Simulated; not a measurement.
`[CH3][Al]([NH2])[AlH2]` + `O[SiH]([SiH3])O[SiH3]` → `[CH3][Al]([NH2])[OH]` + `[AlH2][SiH]([SiH3])O[SiH3]`  (redistribution)

Isolated molecules relaxed with PBE0-D4/def2-TZVP; ΔE leaves out vibrations. CBS: MP2 limit from def2 TZ/QZ plus the TZ coupled-cluster correction, frozen cores. DFT in def2-TZVPP. B3LYP here is the variant with VWN-RPA as its local correlation; programs differ in this. HSE06 is defined as in plane-wave codes. Each species was taken in one conformer, which may not be the lowest.

```csv
level,ΔE (kJ/mol),difference from CCSD(T)/CBS
LDA (SPW92),-26.7,3.2
PBE-D4,-31.1,-1.2
revPBE-D4,-32.4,-2.5
B97M-V,-33.3,-3.4
PBE0-D4,-30.0,-0.1
B3LYP-D4,-33.9,-4.0
r2SCANh-D4,-33.0,-3.1
r2SCAN0-D4,-32.1,-2.2
HSE06-D4,-29.9,0.0
BHLYP-D4,-31.2,-1.3
CAM-B3LYP-D4,-31.6,-1.7
ωB97X-V,-28.8,1.1
ωB97M-V,-33.2,-3.3
B2PLYP,-31.7,-1.8
PBE-QIDH,-29.2,0.7
PBE,-29.8,0.1
revPBE,-31.0,-1.1
r2SCAN,-33.2,-3.3
PBE0,-28.7,1.2
B3LYP,-31.7,-1.8
r2SCANh,-32.6,-2.7
r2SCAN0,-31.6,-1.7
HSE06,-28.7,1.2
BHLYP,-28.8,1.1
LC-ωPBE,-31.2,-1.3
RPA@PBE/def2-TZVPP,-25.2,4.7
HF/def2-SVP,-35.5,-5.6
MP2/def2-SVP,-42.5,-12.6
CCSD/def2-SVP,-39.3,-9.4
CCSD(T)/def2-SVP,-38.3,-8.4
HF/def2-TZVPP,-21.7,8.2
SCS-MP2/def2-TZVPP,-29.7,0.2
CCSD/def2-TZVPP,-27.8,2.1
CCSD(T)/def2-TZVPP,-28.2,1.7
HF/def2-QZVPP,-21.5,8.4
MP2/def2-QZVPP,-33.7,-3.8
SCS-MP2/def2-QZVPP,-30.7,-0.8
HF/CBS(def2),-21.5,8.4
MP2/CBS(def2),-34.6,-4.7
CCSD/CBS(def2),-29.6,0.3
CCSD(T)/CBS,-29.9,0
```

(1) What do rigid-rotor, harmonic-oscillator terms from PBE0-D4/def2-TZVP frequencies (298.15 K, 1 bar) make of the CCSD(T)/CBS value? (Best estimate.)

Largest T1 diagnostic among the species: 0.013.

## Answers

(1) The calculation gave: ΔZPE = -2.5 kJ/mol, ΔH = -32.0 kJ/mol, ΔS = -2 J/(mol·K), ΔG = -31.5 kJ/mol. Modes under 50 cm⁻¹ make the entropy rough.

In def2-TZVPP, CCSD(T) changes the Hartree–Fock value by −6.5 kJ/mol (the triples alone add −0.4 kJ/mol) and MP2 changes it by −11.1 kJ/mol. From BLYP to BHLYP (50 % exact exchange), in def2-TZVPP and without D4, ΔE moves by +4.2 kJ/mol. At CCSD(T), def2-SVP lies −8.4 kJ/mol from the extrapolated value and def2-TZVPP +1.7 kJ/mol.

CCSD(T)/CBS has its own doubt, a few kJ/mol and more with outer-core shells, so smaller differences from it don't rank the levels.

Wall-clock times of runs on species here (10 to 14 atoms): revPBE-D4/def2-TZVPP single point (4 runs), 2 to 7 s each on 2 to 4 threads; CCSD(T)/def2-SVP single point (4 runs), 3.2 to 17 s each on 2 to 4 threads; CAM-B3LYP-D4/def2-TZVPP single point (4 runs), 3.5 to 10 s each on 2 to 4 threads; wB97X-V/def2-TZVPP single point (4 runs), 7.5 to 17 s each on 2 to 4 threads; MP2/def2-QZVPP single point (4 runs), 7.5 to 26 s each on 2 to 4 threads, plus one NVIDIA H100 GPU for one of the runs; CCSD(T)/def2-TZVPP single point (4 runs), 7 s to 6.6 min each on 2 to 4 threads, plus one NVIDIA H100 GPU for one of the runs. They ran on Arm Neoverse V2 or Intel Xeon 6975P-C (where recorded). Some hosts and some GPUs were shared, and the program was a development build.
